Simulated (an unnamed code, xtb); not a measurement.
## CH5AlFSi: which of two isomers lies lower

Structure I is `[F][Al][CH2][SiH3]`, a doublet and structure II is `[CH3][Al]([F])[SiH2]`, a doublet. Both are isolated molecules in the gas phase, relaxed with PBE0-D3(BJ)/pcseg-1; the shapes shown needn't be the lowest conformers.

I (Å):

```xyz
9

C    -1.0426    2.6452   -0.0666
Al   -2.2525    3.2664    1.3633
F    -2.2727    2.3319    2.7654
Si    0.4876    1.7566    0.5721
H    -0.7629    3.5044   -0.6936
H    -1.6220    1.9617   -0.7092
H     0.1045    0.4662    1.2124
H     1.1873    2.6038    1.5853
H     1.4526    1.4751   -0.5352
```

II (Å):

```yaml
atoms:
  - { symbol: C, position_ang: [0.1894, 0.9960, 0.0838] }
  - { symbol: Al, position_ang: [-0.8677, -0.3714, -0.8055] }
  - { symbol: F, position_ang: [-0.2697, -1.0620, -2.2171] }
  - { symbol: Si, position_ang: [-3.0443, -1.0992, -0.1362] }
  - { symbol: H, position_ang: [-0.3047, 1.3904, 0.9807] }
  - { symbol: H, position_ang: [0.3853, 1.8381, -0.5950] }
  - { symbol: H, position_ang: [1.1689, 0.5975, 0.3838] }
  - { symbol: H, position_ang: [-3.5930, -0.7502, 1.2072] }
  - { symbol: H, position_ang: [-3.7147, -2.3119, -0.6857] }
```

Estimate E(II) − E(I) at the level CCSD(T)/def2-SVP + ΔMP2/def2-TZVPP.

Too close to call at this level: CCSD(T)/def2-SVP + ΔMP2/def2-TZVPP gives E(II) − E(I) = −0.05 kcal/mol.

Level by level:

```csv
level,geometry,E(II) − E(I) (kcal/mol),departure from the last row (kcal/mol),"job, with rough time for the two"
PBE0-D3(BJ)/pcseg-1,PBE0-D3(BJ)/pcseg-1,−2.77,−2.72,"optimisation, 2.1 min"
HF/def2-SVP,PBE0-D3(BJ)/pcseg-1,−0.68,−0.63,part of the CCSD(T) run
MP2/def2-SVP,PBE0-D3(BJ)/pcseg-1,+0.31,+0.36,part of the CCSD(T) run
CCSD(T)/def2-SVP,PBE0-D3(BJ)/pcseg-1,−1.80,−1.75,single point
CCSD(T)/def2-SVP + ΔMP2/def2-TZVPP,PBE0-D3(BJ)/pcseg-1,−0.05,,"single point, 31 s"
```

As drawn, II has 1 Al–Si, 1 C–H in place of 1 C–Si, 1 Si–H.

The largest departure from CCSD(T)/def2-SVP + ΔMP2/def2-TZVPP is that of PBE0-D3(BJ)/pcseg-1, 2.72 kcal/mol. Levels run at GFN2-xTB geometries aren't shown. The last row adds to CCSD(T) the change of the MP2 difference between the two basis sets, here +1.75 kcal/mol.

With harmonic frequencies from PBE0-D3(BJ)/pcseg-1 (ideal gas, rigid rotor, one conformer each, 298.15 K, 1 atm): on the last row, ΔE + ΔZPE = +0.02 kcal/mol. A mode under 50 cm⁻¹ makes harmonic enthalpies and free energies unreliable, so none is given.

Open shells are spin-unrestricted. The correlated steps freeze 12 core orbitals. Run with the unnamed code; the last row on 2 threads of Arm Neoverse V2 on a shared host.

Hardware: 14 timed runs behind this (inputs of 9 atoms), on 2 threads of Arm Neoverse V2. The machines were shared with other jobs. The unnamed code was a development build.
